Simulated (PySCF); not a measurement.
PySCF job for dialuminium oxide (Al₂O), SMILES [O]([Al])[Al] (connectivity only; charge and spin as stated), neutral, multiplicity 1, PBE/def2-TZVPD. Coordinates come from a r2SCAN-D4/def2-TZVP optimisation.

```python
import numpy as np
from pyscf import gto, scf, dft, lo
from pyscf.data import radii
from pyscf.prop.polarizability import rks as pol

mol = gto.M(
    atom='''
    Al    0.00000000    0.00000000    1.70674565
    O     0.00000000    0.00000000    0.00000000
    Al    0.00000000    0.00000000   -1.70674565
    ''',
    basis='def2-TZVPD',
    charge=0,
    spin=0,
    symmetry=True,
    symmetry_subgroup='D2h',
    max_memory=1600,
    verbose=4,
)
mf = dft.RKS(mol, xc='pbe').density_fit(auxbasis='def2-universal-jkfit')
mf.grids.level = 3
mf.conv_tol = 1e-10
mf.max_cycle = 100
mf.kernel()
mf.analyze()

# [left out here: the lines that compute and print the populations, bond orders and multipoles]
```

Output:

```
PySCF version 2.14.0

[INPUT] verbose = 4
[INPUT] num. atoms = 3
[INPUT] num. electrons = 34
[INPUT] charge = 0
[INPUT] spin (= nelec alpha-beta = 2S) = 0
[INPUT] symmetry True subgroup D2h
[INPUT] Mole.unit = angstrom
[INPUT] Symbol           X                Y                Z      unit          X                Y                Z       unit  Magmom
[INPUT]  1 Al     0.000000000000   0.000000000000   1.706745650000 AA    0.000000000000   0.000000000000   3.225281842793 Bohr   0.0
[INPUT]  2 O      0.000000000000   0.000000000000   0.000000000000 AA    0.000000000000   0.000000000000   0.000000000000 Bohr   0.0
[INPUT]  3 Al     0.000000000000   0.000000000000  -1.706745650000 AA    0.000000000000   0.000000000000  -3.225281842793 Bohr   0.0

nuclear repulsion = 90.6897487590491
point group symmetry = Dooh, use subgroup D2h
symmetry origin: [0. 0. 0.]
symmetry axis x: [1. 0. 0.]
symmetry axis y: [0. 1. 0.]
symmetry axis z: [0. 0. 1.]
num. orbitals of irrep Ag = 31
num. orbitals of irrep B1g = 7
num. orbitals of irrep B2g = 13
num. orbitals of irrep B3g = 13
num. orbitals of irrep Au = 5
num. orbitals of irrep B1u = 25
num. orbitals of irrep B2u = 16
num. orbitals of irrep B3u = 16
number of shells = 44
number of NR pGTOs = 193
number of NR cGTOs = 126
basis = def2-TZVPD
ecp = {}


[settings echo left out]
init E= -559.899532056791
HOMO (B1u) = -0.21552106645707  LUMO (B2g) = -0.0773324128732416  gap/eV = 3.76030
cycle= 1 E= -559.620055273011  delta_E= 0.279  |g|= 1.14  |ddm|=    2
HOMO (B1u) = -0.0757392950174474  LUMO (B2g) = -0.0564169748960199  gap/eV = 0.52579
cycle= 2 E= -555.810118067291  delta_E= 3.81  |g|= 3.43  |ddm|= 4.04
HOMO (B1u) = -0.208763842905169  LUMO (B3g) = -0.0865231545728165  gap/eV = 3.32634
cycle= 3 E= -559.841164553931  delta_E= -4.03  |g|= 0.282  |ddm|= 4.09
HOMO (B1u) = -0.191142508768616  LUMO (B3g) = -0.0647769627311825  gap/eV = 3.43858
cycle= 4 E= -559.866603293175  delta_E= -0.0254  |g|= 0.0844  |ddm|= 0.787
HOMO (B1u) = -0.191870135881885  LUMO (B2g) = -0.0682162756055007  gap/eV = 3.36479
cycle= 5 E= -559.868850475668  delta_E= -0.00225  |g|= 0.0126  |ddm|= 0.181
HOMO (B1u) = -0.192587090972482  LUMO (B2g) = -0.0687299774710786  gap/eV = 3.37032
cycle= 6 E= -559.868875685654  delta_E= -2.52e-05  |g|= 0.00321  |ddm|= 0.0278
HOMO (B1u) = -0.192723746338142  LUMO (B2g) = -0.0687607420098244  gap/eV = 3.37321
cycle= 7 E= -559.868877316612  delta_E= -1.63e-06  |g|= 0.00101  |ddm|= 0.0034
HOMO (B1u) = -0.192705259902654  LUMO (B2g) = -0.0687537566344241  gap/eV = 3.37289
cycle= 8 E= -559.868877532167  delta_E= -2.16e-07  |g|= 0.000333  |ddm|= 0.000815
HOMO (B1u) = -0.192721633101556  LUMO (B3g) = -0.068764057720216  gap/eV = 3.37306
cycle= 9 E= -559.868877554335  delta_E= -2.22e-08  |g|= 1.82e-05  |ddm|= 0.000309
HOMO (B1u) = -0.192720041862456  LUMO (B3g) = -0.0687624073015454  gap/eV = 3.37306
cycle= 10 E= -559.868877554397  delta_E= -6.2e-11  |g|= 1.16e-06  |ddm|= 4.99e-05
HOMO (B1u) = -0.192720454827315  LUMO (B3g) = -0.0687627453262967  gap/eV = 3.37306
Extra cycle  E= -559.868877554399  delta_E= -1.48e-12  |g|= 1.71e-06  |ddm|= 8.56e-06
converged SCF energy = -559.868877554399
**** SCF Summaries ****
Total Energy =                        -559.868877554398864
Nuclear Repulsion Energy =              90.689748759049138
One-electron Energy =                 -959.304339172366554
Two-electron Energy =                  308.745712858918580
Two-electron Coulomb Energy =          354.269298503957259
DFT Exchange-Correlation Energy =      -45.523585645038658
HOMO-LUMO gap [eV] =                     3.373061083387229
Wave-function symmetry = Ag
occupancy for each irrep:     Ag  B1g  B2g  B3g   Au  B1u  B2u  B3u
                               6    0    1    1    0    5    2    2
**** MO energy ****
MO #1 (B1u #1), energy= -55.3685770399385 occ= 2
MO #2 (Ag #1), energy= -55.3685740887924 occ= 2
MO #3 (Ag #2), energy= -18.7283582368585 occ= 2
MO #4 (B1u #2), energy= -3.92443299874858 occ= 2
MO #5 (Ag #3), energy= -3.92441090263215 occ= 2
MO #6 (B2g #1), energy= -2.52893912492474 occ= 2
MO #7 (B3g #1), energy= -2.52893912492474 occ= 2
MO #8 (B2u #1), energy= -2.52893771699256 occ= 2
MO #9 (B3u #1), energy= -2.52893771699256 occ= 2
MO #10 (Ag #4), energy= -2.5223255802881 occ= 2
MO #11 (B1u #3), energy= -2.5222950018105 occ= 2
MO #12 (Ag #5), energy= -0.846416458251205 occ= 2
MO #13 (B1u #4), energy= -0.406901718915643 occ= 2
MO #14 (B2u #2), energy= -0.294665355531446 occ= 2
MO #15 (B3u #2), energy= -0.294665355531446 occ= 2
MO #16 (Ag #6), energy= -0.226468757439534 occ= 2
MO #17 (B1u #5), energy= -0.192720454827315 occ= 2
MO #18 (B2g #2), energy= -0.0687627453262953 occ= 0
MO #19 (B3g #2), energy= -0.0687627453262967 occ= 0
MO #20 (B2u #3), energy= -0.0561003084918759 occ= 0
MO #21 (B3u #3), energy= -0.0561003084918763 occ= 0
MO #22 (Ag #7), energy= -0.0158468938560066 occ= 0
MO #23 (Ag #8), energy= 0.0160146379619604 occ= 0
MO #24 (B1u #6), energy= 0.0178643555626437 occ= 0
[...]
MO #73 (B2u #10), energy= 0.791513157973058 occ= 0
MO #74 (B3u #10), energy= 0.791513157972995 occ= 0
MO #75 (B1u #16), energy= 0.798042282642955 occ= 0
MO #76 (Au #4), energy= 0.798042324685355 occ= 0
MO #77 (B1u #17), energy= 0.816314762699395 occ= 0
MO #78 (Ag #19), energy= 0.844088113545475 occ= 0
MO #79 (B2g #8), energy= 0.88321206853504 occ= 0
MO #80 (B3g #8), energy= 0.883212068535037 occ= 0
MO #81 (B2g #9), energy= 1.00106702433249 occ= 0
MO #82 (B3g #9), energy= 1.0010670243325 occ= 0
MO #83 (Ag #20), energy= 1.0042008187499 occ= 0
MO #84 (B1g #5), energy= 1.0042010323351 occ= 0
MO #85 (Ag #21), energy= 1.01339656662396 occ= 0
MO #86 (B2u #11), energy= 1.1252367704844 occ= 0
MO #87 (B3u #11), energy= 1.12523677048427 occ= 0
MO #88 (B1u #18), energy= 1.16904819298608 occ= 0
MO #89 (B1u #19), energy= 1.32610139893677 occ= 0
MO #90 (Ag #22), energy= 1.39344998354758 occ= 0
MO #91 (B1g #6), energy= 1.65860171206588 occ= 0
MO #92 (Ag #23), energy= 1.65860210948571 occ= 0
MO #93 (B2g #10), energy= 1.93660560783734 occ= 0
MO #94 (B3g #10), energy= 1.93660560783733 occ= 0
MO #95 (B2u #12), energy= 1.96942005842761 occ= 0
MO #96 (B3u #12), energy= 1.96942005842761 occ= 0
MO #97 (Ag #24), energy= 2.08796371861819 occ= 0
MO #98 (B2g #11), energy= 2.18545619644596 occ= 0
MO #99 (B3g #11), energy= 2.18545619644592 occ= 0
MO #100 (B1u #20), energy= 2.23144056024307 occ= 0
MO #101 (Ag #25), energy= 2.63237783723859 occ= 0
MO #102 (B2u #13), energy= 2.66198836837677 occ= 0
MO #103 (B3u #13), energy= 2.66198836837677 occ= 0
MO #104 (B1u #21), energy= 3.30390549293632 occ= 0
MO #105 (Ag #26), energy= 3.51565988353869 occ= 0
MO #106 (B2u #14), energy= 5.01995808298296 occ= 0
MO #107 (B3u #14), energy= 5.01995808298296 occ= 0
MO #108 (B1u #22), energy= 5.04332267339816 occ= 0
MO #109 (Au #5), energy= 5.04332691590372 occ= 0
MO #110 (B2u #15), energy= 5.1720808855632 occ= 0
MO #111 (B3u #15), energy= 5.17208088556318 occ= 0
MO #112 (B1u #23), energy= 5.29413901017668 occ= 0
MO #113 (B1g #7), energy= 6.25969556435635 occ= 0
MO #114 (Ag #27), energy= 6.25971921146207 occ= 0
MO #115 (B2g #12), energy= 6.47471362126291 occ= 0
MO #116 (B3g #12), energy= 6.47471362126291 occ= 0
MO #117 (Ag #28), energy= 6.73042972196739 occ= 0
MO #118 (B1u #24), energy= 7.43615226562908 occ= 0
MO #119 (Ag #29), energy= 7.61640488352135 occ= 0
MO #120 (B2u #16), energy= 9.09930012909184 occ= 0
MO #121 (B3u #16), energy= 9.09930012909181 occ= 0
MO #122 (B2g #13), energy= 9.23636426733518 occ= 0
MO #123 (B3g #13), energy= 9.23636426733521 occ= 0
MO #124 (B1u #25), energy= 9.44524411471673 occ= 0
MO #125 (Ag #30), energy= 9.49323868140707 occ= 0
MO #126 (Ag #31), energy= 43.5992828866061 occ= 0
 ** Mulliken pop on meta-lowdin orthogonal AOs  **
 ** Mulliken pop  **
pop of  0 Al 1s           1.99998
pop of  0 Al 2s           1.99955
pop of  0 Al 3s           1.76910
pop of  0 Al 4s           0.00579
pop of  0 Al 5s           0.00064
pop of  0 Al 6s           0.00072
pop of  0 Al 2px          1.99966
pop of  0 Al 2py          1.99966
pop of  0 Al 2pz          1.99977
pop of  0 Al 3px          0.13077
pop of  0 Al 3py          0.13077
pop of  0 Al 3pz          0.53905
pop of  0 Al 4px          0.00130
pop of  0 Al 4py          0.00130
pop of  0 Al 4pz          0.00274
pop of  0 Al 5px          0.00011
pop of  0 Al 5py          0.00011
pop of  0 Al 5pz          0.00033
pop of  0 Al 6px          0.00009
pop of  0 Al 6py          0.00009
pop of  0 Al 6pz          0.00070
pop of  0 Al 3dxy         0.00000
pop of  0 Al 3dyz         0.00749
pop of  0 Al 3dz^2        0.01084
pop of  0 Al 3dxz         0.00749
pop of  0 Al 3dx2-y2      0.00000
pop of  0 Al 4dxy         0.00000
pop of  0 Al 4dyz         0.00004
pop of  0 Al 4dz^2        0.00034
pop of  0 Al 4dxz         0.00004
pop of  0 Al 4dx2-y2      0.00000
pop of  0 Al 5dxy         0.00000
pop of  0 Al 5dyz         0.00012
pop of  0 Al 5dz^2        0.00024
pop of  0 Al 5dxz         0.00012
pop of  0 Al 5dx2-y2      0.00000
pop of  0 Al 4f-3         0.00000
pop of  0 Al 4f-2         0.00000
pop of  0 Al 4f-1         0.00024
pop of  0 Al 4f+0         0.00023
pop of  0 Al 4f+1         0.00024
pop of  0 Al 4f+2         0.00000
pop of  0 Al 4f+3         0.00000
pop of  1 O 1s            1.99993
pop of  1 O 2s            1.66863
pop of  1 O 3s            0.00124
pop of  1 O 4s            0.00195
pop of  1 O 5s            0.00328
pop of  1 O 6s            0.00103
pop of  1 O 2px           1.71314
pop of  1 O 2py           1.71314
pop of  1 O 2pz           1.65508
pop of  1 O 3px           0.00270
pop of  1 O 3py           0.00270
pop of  1 O 3pz           0.00010
pop of  1 O 4px           0.00165
pop of  1 O 4py           0.00165
pop of  1 O 4pz           0.00435
pop of  1 O 5px           0.00260
pop of  1 O 5py           0.00260
pop of  1 O 5pz           0.00044
pop of  1 O 3dxy          0.00000
pop of  1 O 3dyz          0.00000
pop of  1 O 3dz^2         0.00256
pop of  1 O 3dxz          0.00000
pop of  1 O 3dx2-y2       0.00000
pop of  1 O 4dxy          0.00000
pop of  1 O 4dyz          0.00000
pop of  1 O 4dz^2         0.00062
pop of  1 O 4dxz          0.00000
pop of  1 O 4dx2-y2       0.00000
pop of  1 O 5dxy          0.00000
pop of  1 O 5dyz          0.00000
pop of  1 O 5dz^2         0.00008
pop of  1 O 5dxz          0.00000
pop of  1 O 5dx2-y2       0.00000
pop of  1 O 4f-3          0.00000
pop of  1 O 4f-2          0.00000
pop of  1 O 4f-1          0.00026
pop of  1 O 4f+0          0.00071
pop of  1 O 4f+1          0.00026
pop of  1 O 4f+2          0.00000
pop of  1 O 4f+3          0.00000
pop of  2 Al 1s           1.99998
pop of  2 Al 2s           1.99955
pop of  2 Al 3s           1.76910
pop of  2 Al 4s           0.00579
pop of  2 Al 5s           0.00064
pop of  2 Al 6s           0.00072
pop of  2 Al 2px          1.99966
pop of  2 Al 2py          1.99966
pop of  2 Al 2pz          1.99977
pop of  2 Al 3px          0.13077
pop of  2 Al 3py          0.13077
pop of  2 Al 3pz          0.53905
pop of  2 Al 4px          0.00130
pop of  2 Al 4py          0.00130
pop of  2 Al 4pz          0.00274
pop of  2 Al 5px          0.00011
pop of  2 Al 5py          0.00011
pop of  2 Al 5pz          0.00033
pop of  2 Al 6px          0.00009
pop of  2 Al 6py          0.00009
pop of  2 Al 6pz          0.00070
pop of  2 Al 3dxy         0.00000
pop of  2 Al 3dyz         0.00749
pop of  2 Al 3dz^2        0.01084
pop of  2 Al 3dxz         0.00749
pop of  2 Al 3dx2-y2      0.00000
pop of  2 Al 4dxy         0.00000
pop of  2 Al 4dyz         0.00004
pop of  2 Al 4dz^2        0.00034
pop of  2 Al 4dxz         0.00004
pop of  2 Al 4dx2-y2      0.00000
pop of  2 Al 5dxy         0.00000
pop of  2 Al 5dyz         0.00012
pop of  2 Al 5dz^2        0.00024
pop of  2 Al 5dxz         0.00012
pop of  2 Al 5dx2-y2      0.00000
pop of  2 Al 4f-3         0.00000
pop of  2 Al 4f-2         0.00000
pop of  2 Al 4f-1         0.00024
pop of  2 Al 4f+0         0.00023
pop of  2 Al 4f+1         0.00024
pop of  2 Al 4f+2         0.00000
pop of  2 Al 4f+3         0.00000
 [note: PySCF takes these on meta-Lowdin orbitals]
 ** Mulliken atomic charges  **
charge of    0Al =      0.39035
charge of    1O =     -0.78069
charge of    2Al =      0.39035
Dipole moment(X, Y, Z, Debye):  0.00000,  0.00000,  0.00000
Mulliken charges [-0.3007  0.6014 -0.3007] spin [0. 0. 0.]
lowdin charges [ 0.4157 -0.8313  0.4157] spin [0. 0. 0.]
meta_lowdin charges [ 0.3903 -0.7807  0.3903] spin [0. 0. 0.]
IAO charges [ 0.4222 -0.8445  0.4222] spin [0. 0. 0.]
bond order Al1-O2: Mayer 0.542, Wiberg (Lowdin) 2.224
bond order Al1-Al3: Mayer 0.105, Wiberg (Lowdin) 0.488
bond order O2-Al3: Mayer 0.542, Wiberg (Lowdin) 2.224
dipole / D [ 0.  0. -0.] traceless quadrupole (Buckingham) / D A [[ 3.4148  0.      0.    ]
 [ 0.      3.4148  0.    ]
 [ 0.      0.     -6.8297]]
ESP charges [-0.1137  0.2274 -0.1137]
Isotropic polarizability 87.2849576901
Polarizability anisotropy 20.1605475768
```

The calculation finished and met its thresholds.

Cost: about 23 core-seconds (a rough figure).
